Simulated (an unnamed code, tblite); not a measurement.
Cost and result up the ladder for Ga4P4H14, a cluster cut from wurtzite GaP (hydrogen-capped) (22 atoms). Total charge 0; singlet. Geometry: PBE-D4/def2-SVP.

```csv
atom,x (Å),y (Å),z (Å)
Ga1,0.414,0.149,-2.677
P2,0.046,-1.941,-1.389
Ga3,2.085,1.576,0.727
P4,0.274,1.676,-0.836
P5,1.549,-0.644,1.701
Ga6,-0.318,-1.946,0.973
Ga7,-1.905,1.928,0.125
P8,-2.069,-0.330,1.145
H9,1.896,0.001,-3.199
H10,-0.863,0.237,-3.602
H11,1.094,-2.890,-1.601
H12,-1.027,-2.718,-1.929
H13,3.466,1.331,0.002
H14,1.866,2.568,1.935
H15,0.481,2.944,-1.470
H16,2.665,-1.535,1.640
H17,1.427,-0.587,3.124
H18,-0.545,-3.338,1.667
H19,-3.033,1.912,-0.979
H20,-1.881,2.892,1.375
H21,-3.249,-1.020,0.725
H22,-2.373,-0.264,2.541
```

The unnamed code on 2 threads of AMD EPYC 7R13 on a shared host and a share (18 GiB) of an NVIDIA H100 80GB HBM3; xTB runs through tblite on one thread. Times are rough, summed over both states, and most runs start from the orbitals of an earlier one. PBE0-D4/def2-TZVP serves as the yardstick here, not as an exact answer. The other state is a triplet.

The xTB rows come from tblite. Single mean-field runs in def2-TZVP are fitted with def2-universal-jkfit. HOMO above LUMO, or a gap near zero within one spin, warns that the state may not be the lowest or that an electron is smeared out.

xTB has no spin-polarisation term.

```
                         level  functions  vertical triplet (eV)  difference from PBE0-D4/def2-TZVP (eV)                                  remarks
                      GFN2-xTB         86                   4.16                                   -1.08                                        –
                      GFN1-xTB        100                   5.11                                   -0.13                                        –
             PBE0-D4/def2-TZVP        424                   5.23                                    0.00                                        –
PBE-D4/def2-TZVP (with forces)        424                   4.65                                   -0.58  gap within one spin near zero (triplet)
```

(1) Estimate how long each takes.

## Answers

(1) PBE-D4/def2-TZVP (with forces) 12 s; PBE0-D4/def2-TZVP 14 s. On shared hardware such times vary by a factor of up to 3.

Wall times with 22 atoms in the input: PBE-D4/def2-TZVP single point in the unnamed code (2 runs), 3.7 to 8 s each on one NVIDIA H100 GPU, with 2 threads; PBE0-D4/def2-TZVP single point in the unnamed code (2 runs), 4.4 to 9.5 s each on one NVIDIA H100 GPU, with 2 threads. They ran on 2 threads of AMD EPYC 7R13, plus one NVIDIA H100 GPU. The machines and some GPUs were shared, so the times are rough. The unnamed code was a development build.
